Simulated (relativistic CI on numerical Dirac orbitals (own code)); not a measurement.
**What each ingredient does to the levels of Cm LXXXVII**

Base calculation: Dirac-Coulomb-Breit CI, orbitals from a KLI potential per configuration, model QED, unscaled Slater integrals.

CI space (outside the closed core 1s2): 2s²2p⁶, 2s²2p⁵3s, 2s²2p⁵3p, 2s²2p⁵3d, 2s2p⁶3s, 2s2p⁶3p, 2s2p⁶3d, 2s²2p⁵4s, 2s²2p⁵4p, 2s²2p⁵4d, 2s²2p⁵4f, 2s²2p⁴3s², 2s²2p⁴3s3p, 2s²2p⁵5s, 2s²2p⁴3s3d, 2s²2p⁵5p, 2s²2p⁴3p², 2s²2p⁵5d, 2s²2p⁵5f, 2s²2p⁵5g, 2s²2p⁴3p3d, 2s2p⁶4s, 2s2p⁵3s², 2s2p⁶4p, 2s²2p⁴3d², 2s2p⁶4d, 2s2p⁶4f, 2s2p⁵3s3p, 2s2p⁵3s3d, 2s2p⁵3p², 2s2p⁵3p3d, 2s2p⁶5s, 2s2p⁶5p, 2s2p⁶5d, 2s2p⁶5f, 2s2p⁶5g. Levels of other configurations are missing.

Variants: (1) P86 correlation estimate; (2) Breit term removed. Shifts of the energy above 2s²2p⁶ ¹S0, in eV, for the lowest level and the first level of each name with at least 55 % of one term (blank where a level changes its place among those of its configuration and J or its character, or is not in the variant):

| Level | Base | Δ(1) | Δ(2) |
| --- | --- | --- | --- |
| 2s²2p⁶ ¹S0 | 0.0 | 0.0 | 0.0 |
| 2s²2p⁵3s ³P°2 | 13936.3 | +1.2 | +42.8 |
| 2s²2p⁵3s ¹P°1 | 13949.1 | +1.2 | +41.7 |
| 2s²2p⁵3p ³D3 | 15522.9 | +1.3 | +46.7 |
| 2s²2p⁵3p ¹P1 | 15524.3 | +1.3 | +45.0 |
| 2s²2p⁵3p ³P2 | 15542.7 | +1.3 | +42.2 |
| 2s²2p⁵3p ¹S0 | 15626.7 | +1.3 | +37.9 |
| 2s²2p⁵3d ³P°0 | 15746.0 | +1.1 | +37.5 |
| 2s²2p⁵3d ³P°1 | 15758.8 | +1.1 | +45.0 |
| 2s²2p⁵3d ³F°4 | 16037.2 | +1.1 | +56.2 |
| 2s²2p⁵3d ³D°3 | 16062.3 | +1.1 | +51.7 |
| 2s²2p⁵3d ¹P°1 | 16099.5 | +1.1 | +54.3 |
| 2s²2p⁵3s ³P°0 | 18772.1 | +1.2 | +91.0 |
| 2s²2p⁵3s ³P°1 | 18775.0 | +1.2 | +94.6 |
| 2s²2p⁵3p ³D1 | 18990.8 | +1.3 | +85.2 |
| 2s²2p⁵3p ³P0 | 19070.9 | +1.3 | +77.1 |
| 2s2p⁶3s ³S1 | 19517.0 | +1.3 | +48.2 |
| 2s2p⁶3s ¹S0 | 19574.7 | +1.3 | +44.1 |
| 2s2p⁶3p ³P°1 | 19750.1 | +1.3 | +38.2 |
| 2s2p⁶3p ³P°0 | 19753.0 | +1.3 | +31.5 |
| 2s²2p⁵4s ³P°2 | 20287.1 | +1.4 | +51.3 |
| 2s²2p⁵4s ¹P°1 | 20291.7 | +1.4 | +50.9 |

At this charge energies of transitions that change n are usually good to better than 1 %, and those within a shell (Δn = 0) to a few per cent.

Ionisation energy from the two ground configurations alone: base 27729.9 eV; Breit term removed 27788.6 eV. The NIST ASD value (theoretical) is 27740 eV.

LS names give the leading component of a level, which can be under half, so a name can repeat, a term be missing and a line seem to break the LS rules.

Timing: 3 timed runs behind this needed 0.81 to 2.2 s of wall time each, on one thread (processor not recorded).
